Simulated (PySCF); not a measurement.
PySCF input (M06-L/def2-TZVPD):

```python
from pyscf import gto, scf, dft

mol = gto.M(
    atom='''
    Rb   -0.00000000   -0.00000000   -1.22824055
    Cl    0.00000000    0.00000000    2.67322944
    ''',
    basis='def2-tzvpd',
    ecp='def2-tzvp',
    charge=1,
    spin=1,
    symmetry='C2v',
    verbose=4,
)

mf = dft.UKS(mol, xc='m06l').density_fit(auxbasis='def2-universal-jkfit')
mf.grids.level = 4
mf.conv_tol = 1e-9
mf.max_cycle = 100
mf.max_memory = 1500
mf.kernel()
if not mf.converged:
    mf = mf.newton()
    mf.kernel(mf.make_rdm1())
mf.analyze()
```

Output:

```
ECP def2-tzvp not found for  Cl
PySCF version 2.14.0

[INPUT] verbose = 4
[INPUT] num. atoms = 2
[INPUT] num. electrons = 25
[INPUT] charge = 1
[INPUT] spin (= nelec alpha-beta = 2S) = 1
[INPUT] symmetry C2v subgroup None
[INPUT] Mole.unit = angstrom
[INPUT] Symbol           X                Y                Z      unit          X                Y                Z       unit  Magmom
[INPUT]  1 Rb     0.000000000000   0.000000000000  -1.228240550000 AA    0.000000000000   0.000000000000  -2.321038254585 Bohr   0.0
[INPUT]  2 Cl     0.000000000000   0.000000000000   2.673229440000 AA    0.000000000000   0.000000000000   5.051671509724 Bohr   0.0

nuclear repulsion = 20.7522071112381
point group symmetry = Coov, use subgroup C2v
symmetry origin: [0.00000000e+00 0.00000000e+00 4.54934039e-09]
symmetry axis x: [1. 0. 0.]
symmetry axis y: [0. 1. 0.]
symmetry axis z: [0. 0. 1.]
num. orbitals of irrep A1 = 36
num. orbitals of irrep A2 = 7
num. orbitals of irrep B1 = 18
num. orbitals of irrep B2 = 18
number of shells = 29
number of NR pGTOs = 115
number of NR cGTOs = 79
basis = def2-tzvpd
ecp = def2-tzvp

******** <class 'pyscf.df.df_jk.DFSymAdaptedUKS'> ********
method = DFSymAdaptedUKS
initial guess = minao
damping factor = 0
level_shift factor = 0
DIIS = <class 'pyscf.scf.diis.CDIIS'>
diis_start_cycle = 1
diis_space = 8
diis_damp = 0
SCF conv_tol = 1e-09
SCF conv_tol_grad = None
SCF max_cycles = 100
direct_scf = False
number electrons alpha = 13  beta = 12
XC library pyscf.dft.libxc version 7.1.2
    S. Lehtola, C. Steigemann, M. J. T. Oliveira, and M. A. L. Marques,  SoftwareX 7, 1–5 (2018)
XC functionals = m06l
    Y. Zhao and D. G. Truhlar,  J. Chem. Phys. 125, 194101 (2006)
    Y. Zhao and D. G. Truhlar,  J. Chem. Phys. 125, 194101 (2006)
    Y. Zhao and D. G. Truhlar,  Theor. Chem. Acc. 120, 215 (2008)
radial grids:
    Treutler-Ahlrichs [JCP 102, 346 (1995); DOI:10.1063/1.469408] (M4) radial grids

becke partition: Becke, JCP 88, 2547 (1988); DOI:10.1063/1.454033
pruning grids: <function nwchem_prune>
grids dens level: 4
symmetrized grids: C2v
atomic radii adjust function: <function treutler_atomic_radii_adjust>
small_rho_cutoff = 0
Freeze 0 electrons in irreps []
[...]
beta  HOMO (B1) = -0.438320698017959  LUMO (B2) = -0.407165185016913
  HOMO = -0.438320698018  LUMO = -0.407165185017  gap/eV = 0.84778
Extra cycle  E= -484.082697284722  delta_E= -4.38e-12  |g|= 1.24e-06  |ddm|= 6.01e-06
converged SCF energy = -484.082697284722  <S^2> = 0.7547205  2S+1 = 2.0047149
**** SCF Summaries ****
Total Energy =                        -484.082697284722030
Nuclear Repulsion Energy =              20.752207111238093
One-electron Energy =                 -712.065987804553515
Two-electron Energy =                  207.231083408593406
Two-electron Coulomb Energy =          239.047350438049904
DFT Exchange-Correlation Energy =      -31.816267029456505
HOMO-LUMO gap [eV] =                     0.847784690922595
Wave-function symmetry = B2
alpha occupancy for each irrep:     A1   A2   B1   B2
                                     7    0    3    3
beta  occupancy for each irrep:     A1   A2   B1   B2
                                     7    0    3    2
**** MO energy ****
alpha MO #1 (A1 #1), energy= -101.368566153244 occ= 1
alpha MO #2 (A1 #2), energy= -9.59239725611076 occ= 1
alpha MO #3 (B2 #1), energy= -7.31307534284963 occ= 1
alpha MO #4 (A1 #3), energy= -7.28999997113787 occ= 1
alpha MO #5 (B1 #1), energy= -7.28945103823217 occ= 1
alpha MO #6 (A1 #4), energy= -1.41553829486321 occ= 1
alpha MO #7 (A1 #5), energy= -0.95272530030806 occ= 1
alpha MO #8 (B2 #2), energy= -0.800461704620551 occ= 1
alpha MO #9 (B1 #2), energy= -0.800308098484818 occ= 1
alpha MO #10 (A1 #6), energy= -0.799292632223334 occ= 1
alpha MO #11 (B2 #3), energy= -0.513404126273624 occ= 1
alpha MO #12 (A1 #7), energy= -0.470262422526055 occ= 1
alpha MO #13 (B1 #3), energy= -0.464172678218301 occ= 1
alpha MO #14 (A1 #8), energy= -0.187087007711419 occ= 0
alpha MO #15 (B2 #4), energy= -0.12469696647165 occ= 0
alpha MO #16 (B1 #4), energy= -0.12265513612194 occ= 0
alpha MO #17 (A1 #9), energy= -0.117577452080708 occ= 0
alpha MO #18 (B2 #5), energy= -0.0895122560431947 occ= 0
alpha MO #19 (B1 #5), energy= -0.0870625896932058 occ= 0
alpha MO #20 (A1 #10), energy= -0.0865668666247883 occ= 0
alpha MO #21 (A2 #1), energy= -0.0864079691837343 occ= 0
alpha MO #22 (A1 #11), energy= -0.0802390904400855 occ= 0
alpha MO #23 (A1 #12), energy= -0.0651495765287999 occ= 0
alpha MO #24 (B2 #6), energy= -0.0466423549130468 occ= 0
alpha MO #25 (B1 #6), energy= -0.0418413392542306 occ= 0
alpha MO #26 (A1 #13), energy= -0.0374400347247225 occ= 0
alpha MO #27 (A1 #14), energy= -0.0369026397610957 occ= 0
alpha MO #28 (A2 #2), energy= -0.0360983251398639 occ= 0
alpha MO #29 (A1 #15), energy= -0.0355392672365303 occ= 0
alpha MO #30 (B2 #7), energy= -0.0347029289219201 occ= 0
alpha MO #31 (B1 #7), energy= -0.033335622507598 occ= 0
alpha MO #32 (B2 #8), energy= -0.0137614158233124 occ= 0
alpha MO #33 (A1 #16), energy= -0.0112061410780302 occ= 0
alpha MO #34 (B1 #8), energy= -0.00491412193877849 occ= 0
alpha MO #35 (A1 #17), energy= 0.0449953449934634 occ= 0
alpha MO #36 (A2 #3), energy= 0.0454635319293769 occ= 0
alpha MO #37 (A1 #18), energy= 0.0579233156412268 occ= 0
alpha MO #38 (B2 #9), energy= 0.0628945818303368 occ= 0
alpha MO #39 (B1 #9), energy= 0.0759572292986466 occ= 0
alpha MO #40 (A1 #19), energy= 0.102378120495779 occ= 0
alpha MO #41 (A1 #20), energy= 0.135529513738549 occ= 0
alpha MO #42 (A2 #4), energy= 0.135548376114134 occ= 0
alpha MO #43 (B2 #10), energy= 0.136689975881605 occ= 0
alpha MO #44 (B1 #10), energy= 0.137745512928602 occ= 0
alpha MO #45 (A1 #21), energy= 0.157562495110546 occ= 0
alpha MO #46 (A1 #22), energy= 0.328198720593072 occ= 0
alpha MO #47 (B2 #11), energy= 0.331286087287603 occ= 0
alpha MO #48 (B1 #11), energy= 0.341637631456765 occ= 0
alpha MO #49 (B2 #12), energy= 0.385629382678806 occ= 0
alpha MO #50 (B1 #12), energy= 0.386626359341021 occ= 0
alpha MO #51 (A1 #23), energy= 0.394410945299566 occ= 0
alpha MO #52 (A2 #5), energy= 0.399416733392415 occ= 0
alpha MO #53 (A1 #24), energy= 0.40987870260678 occ= 0
alpha MO #54 (B2 #13), energy= 0.429378001791338 occ= 0
alpha MO #55 (B1 #13), energy= 0.458168517673002 occ= 0
alpha MO #56 (A1 #25), energy= 0.483245573596824 occ= 0
alpha MO #57 (A1 #26), energy= 0.518960502251844 occ= 0
alpha MO #58 (A1 #27), energy= 0.807226649998377 occ= 0
alpha MO #59 (A1 #28), energy= 1.73801417507075 occ= 0
alpha MO #60 (A2 #6), energy= 1.7431472890715 occ= 0
alpha MO #61 (B2 #14), energy= 1.76439627081557 occ= 0
alpha MO #62 (B1 #14), energy= 1.80662191404159 occ= 0
alpha MO #63 (A1 #29), energy= 1.83369694125123 occ= 0
alpha MO #64 (B2 #15), energy= 1.88690502109193 occ= 0
alpha MO #65 (A1 #30), energy= 1.89414972919336 occ= 0
alpha MO #66 (B1 #15), energy= 1.89544306150168 occ= 0
alpha MO #67 (A2 #7), energy= 1.91691215646761 occ= 0
alpha MO #68 (B2 #16), energy= 1.9172860647764 occ= 0
alpha MO #69 (B1 #16), energy= 1.95615206843565 occ= 0
alpha MO #70 (A1 #31), energy= 1.95686724961395 occ= 0
alpha MO #71 (B2 #17), energy= 2.16737340855919 occ= 0
alpha MO #72 (B1 #17), energy= 2.23402580984165 occ= 0
alpha MO #73 (A1 #32), energy= 2.25059318755026 occ= 0
alpha MO #74 (B2 #18), energy= 10.6400866530729 occ= 0
alpha MO #75 (B1 #18), energy= 10.674287981147 occ= 0
alpha MO #76 (A1 #33), energy= 10.6894278745666 occ= 0
alpha MO #77 (A1 #34), energy= 12.8945474158425 occ= 0
alpha MO #78 (A1 #35), energy= 24.5555447965091 occ= 0
alpha MO #79 (A1 #36), energy= 38.426700590466 occ= 0
beta  MO #1 (A1 #1), energy= -101.36044762645 occ= 1
beta  MO #2 (A1 #2), energy= -9.5892914822164 occ= 1
beta  MO #3 (B2 #1), energy= -7.29669051139336 occ= 1
beta  MO #4 (A1 #3), energy= -7.28622818979827 occ= 1
beta  MO #5 (B1 #1), energy= -7.28572594110891 occ= 1
beta  MO #6 (A1 #4), energy= -1.4155535865652 occ= 1
beta  MO #7 (A1 #5), energy= -0.887650316528045 occ= 1
beta  MO #8 (B2 #2), energy= -0.800454614649647 occ= 1
beta  MO #9 (B1 #2), energy= -0.800300541819761 occ= 1
beta  MO #10 (A1 #6), energy= -0.799283818819482 occ= 1
beta  MO #11 (A1 #7), energy= -0.444644567591311 occ= 1
beta  MO #12 (B1 #3), energy= -0.438320698017959 occ= 1
beta  MO #13 (B2 #3), energy= -0.407165185016913 occ= 0
beta  MO #14 (A1 #8), energy= -0.187542209981189 occ= 0
beta  MO #15 (B1 #4), energy= -0.12501906563128 occ= 0
beta  MO #16 (B2 #4), energy= -0.124254586103579 occ= 0
beta  MO #17 (A1 #9), energy= -0.11806898718202 occ= 0
beta  MO #18 (B1 #5), energy= -0.0881194880108644 occ= 0
beta  MO #19 (A2 #1), energy= -0.0878572683964524 occ= 0
beta  MO #20 (A1 #10), energy= -0.0876891427121797 occ= 0
beta  MO #21 (B2 #5), energy= -0.0875520591747527 occ= 0
beta  MO #22 (A1 #11), energy= -0.0817733300615772 occ= 0
beta  MO #23 (A1 #12), energy= -0.0642457437698158 occ= 0
```
